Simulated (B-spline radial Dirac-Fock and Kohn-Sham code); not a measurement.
## Energy-loss ionisation edge N2 (4p1/2) of Th

System: atomic thorium, configuration [Rn] 6d2 7s2. Calculated with an atomic code on a B-spline grid, using the first Born approximation with generalised oscillator strengths from a Dirac-Hartree-Slater potential (longitudinal and transverse terms; continuum final states only, so no white lines or fine structure). The edge is taken at 1168.0 eV (tabulated value).

Input file task.json (cfg lists n, l and occupation; rrms is the nuclear radius in fm):

```json
{"items": [{
  "Z": 90,
  "q": 0,
  "cfg": [[1, 0, 2], [2, 0, 2], [2, 1, 6], [3, 0, 2], [3, 1, 6], [3, 2, 10], [4, 0, 2], [4, 1, 6], [4, 2, 10], [4, 3, 14], [5, 0, 2], [5, 1, 6], [5, 2, 10], [6, 0, 2], [6, 1, 6], [6, 2, 2], [7, 0, 2]],
  "A": 232,
  "rrms": 5.7848,
  "do": "eels",
  "beams": [[60, 5], [60, 50], [80, 5], [80, 50], [100, 10], [100, 100], [120, 5], [120, 50], [120, 100], [200, 5], [200, 10], [300, 5], [300, 10], [300, 100]],
  "edges": {"N2": 1168.0}
}]}
```

Launch: `python xray2_run.py task.json out`

Partial cross sections σ(β, Δ) in barn, integrated over a window Δ above the edge and up to the collection semi-angle β, for parallel illumination:

```
E₀ (kV)  β (mrad)  Δ = 25 eV  Δ = 50 eV  Δ = 100 eV  Δ = 200 eV  Δ = 300 eV
     60         5       1.33       2.61        4.94        8.87        12.0
     60        50       21.8       43.6        86.0         166         236
     80         5       1.71       3.35        6.35        11.4        15.5
     80        50       20.3       40.7        80.7         157         225
    100        10       5.38       10.6        20.4        37.4        51.7
    100       100       28.3       56.6         114         233         347
    120         5          ?          ?           ?           ?           ?
    120        50       18.4       36.9        73.5         145         209
    120       100       26.2       52.6         106         217         324
    200         5       3.28       6.46        12.4        22.7        31.2
    200        10       6.41       12.7        24.6        45.8        64.1
    300         5       4.07       8.04        15.5        28.7        39.9
    300        10       6.87       13.6        26.5        49.9        70.2
    300       100       18.1       36.3        73.4         150         224
```

Question: Give the row for 120 kV and 5 mrad.

Answer: 2.35 b for 25 eV, 4.61 b for 50 eV, 8.77 b for 100 eV, 15.9 b for 200 eV, 21.7 b for 300 eV.
